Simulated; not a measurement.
Species: Hg5+. Configuration: [Kr] 4d10 4f14 5s2 5p5 5d8 (not the ground configuration). Calculated with a radial shooting solver on a logarithmic mesh with Libxc functionals: scalar-relativistic Kohn-Sham, BLYP, spin-polarised, spherical densities, finite nucleus; open shells are filled with parallel spins first (spin-orbit coupling, left out, can overturn this in heavy ions); Fermi nuclear charge, rms radius 5.4648 fm.

Normalised radial functions P(r) = r R(r), r in bohr:

r,4f down,5d up,5d down
0.0009576,0.0000,0.0000,0.0000
0.001097,0.0000,0.0000,0.0000
0.001267,0.0000,0.0000,0.0000
0.001452,0.0000,0.0000,0.0000
0.001676,0.0000,0.0000,0.0000
0.001921,0.0000,0.0001,0.0001
0.002218,0.0000,0.0001,0.0001
0.002541,0.0000,0.0001,0.0001
0.002935,0.0000,0.0002,0.0002
0.003362,0.0000,0.0003,0.0003
0.003883,0.0000,0.0004,0.0004
0.004449,0.0000,0.0005,0.0005
0.005138,0.0000,0.0008,0.0008
0.005886,0.0000,0.0012,0.0011
0.006798,0.0000,0.0017,0.0017
0.007788,0.0001,0.0024,0.0024
0.008995,0.0001,0.0035,0.0035
0.01031,0.0002,0.0050,0.0050
0.0119,0.0003,0.0073,0.0072
0.01363,0.0005,0.0103,0.0102
0.01575,0.0008,0.0147,0.0146
0.01804,0.0013,0.0205,0.0203
0.02083,0.0021,0.0288,0.0286
0.02387,0.0034,0.0395,0.0392
0.02757,0.0055,0.0545,0.0541
0.03158,0.0088,0.0728,0.0723
0.03648,0.0142,0.0976,0.0969
0.04179,0.0220,0.1264,0.1255
0.04826,0.0347,0.1626,0.1615
0.05529,0.0526,0.2016,0.2001
0.06386,0.0803,0.2455,0.2437
0.07316,0.1178,0.2859,0.2838
0.08449,0.1732,0.3215,0.3192
0.0968,0.2441,0.3410,0.3385
0.1118,0.3425,0.3374,0.3349
0.1281,0.4596,0.3025,0.3002
0.1479,0.6092,0.2256,0.2238
0.1695,0.7709,0.1141,0.1131
0.1957,0.9550,-0.0377,-0.0377
0.2242,1.1278,-0.1967,-0.1956
0.259,1.2915,-0.3547,-0.3524
0.2967,1.4095,-0.4642,-0.4609
0.3426,1.4773,-0.5070,-0.5031
0.3925,1.4765,-0.4588,-0.4548
0.4533,1.4050,-0.3097,-0.3062
0.5194,1.2784,-0.0903,-0.0878
0.5998,1.0978,0.1932,0.1941
0.6872,0.9026,0.4699,0.4687
0.7936,0.6916,0.7281,0.7240
0.9093,0.5066,0.9043,0.8976
1.05,0.3401,0.9957,0.9879
1.203,0.2173,0.9885,0.9818
1.389,0.1244,0.8954,0.8927
1.592,0.0673,0.7516,0.7537
1.838,0.0316,0.5718,0.5789
2.106,0.0138,0.4044,0.4144
2.432,0.0050,0.2532,0.2637
2.787,0.0016,0.1463,0.1551
3.218,0.0004,0.0717,0.0777
3.687,0.0001,0.0315,0.0349
4.258,0.0000,0.0110,0.0125

4f down: eigenvalue -167.12 eV, 0 radial nodes, <r> = 0.480 bohr, 90 % of the charge inside 0.766 bohr. 5d up: eigenvalue -74.975 eV, 2 radial nodes at r = 0.189, 0.545 bohr, <r> = 1.29 bohr, 90 % of the charge inside 1.90 bohr. 5d down: eigenvalue -72.634 eV, 2 radial nodes at r = 0.189, 0.544 bohr, <r> = 1.30 bohr, 90 % of the charge inside 1.92 bohr.

The run behind this took 0.22 s (wall time) on one thread (processor not recorded).
